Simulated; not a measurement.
Md90+, configuration [Ne] 3s1 (the NIST ground configuration).

All-electron calculation, non-relativistic Kohn-Sham, LDA (Slater exchange, Perdew-Wang correlation), spin-unpolarised, spherical densities, point nucleus; relativity is left out, which matters for an element this heavy. Program: a radial shooting solver on a logarithmic mesh with Libxc functionals.

Energy parts (hartree):
part                       energy
total                 -20001.2637
kinetic                19999.9576
electron-nucleus      -40950.0779
Hartree                 1112.8804
exchange-correlation    -164.0238

Orbitals (lengths in bohr, moments of r in powers of bohr; <r^-3> diverges for s and p1/2; r(max) is where P^2 peaks):
| orbital | occ. | eigenvalue (hartree) | <1/r> | r(max) | <r^-3> |
|---|---|---|---|---|---|
| 1s | 2 | -4823.122 | 100.4 | 0.009940 | - |
| 2s | 2 | -1115.764 | 24.27 | 0.05325 | - |
| 2p | 6 | -1097.614 | 24.26 | 0.04110 | 38710 |
| 3s | 1 | -479.1661 | 10.50 | 0.1364 | - |
| 3p | 0 | -472.6442 | 10.46 | 0.1267 | 10790 |
| 4s | 0 | -264.9771 | 5.836 | 0.2607 | - |

The highest occupied level is 3s at -13038.8 eV. The electron density at the nucleus is 7.348e+05 e/bohr^3. For comparison, the ionisation energy in NIST's Atomic Spectra Database is 15400 eV (theoretical). In exact Kohn-Sham theory the highest level is minus the ionisation energy, but local and semilocal functionals leave it too shallow, through self-interaction and a potential that decays too fast; potentials with the right tail come closer. The density falls to 0.001 e/bohr^3 at r = 0.39 bohr. Summed over all electrons, <r^2> = 0.05164 bohr^2, which gives a Langevin (diamagnetic) susceptibility term of -0.0409 x 10^-6 cm^3/mol.

Beside tabulated values, note that spin-unpolarised runs miss the spin-polarisation part of the exchange energy of open shells.

Time and hardware: the run behind this took 0.04 s of wall time on one thread (processor not recorded).
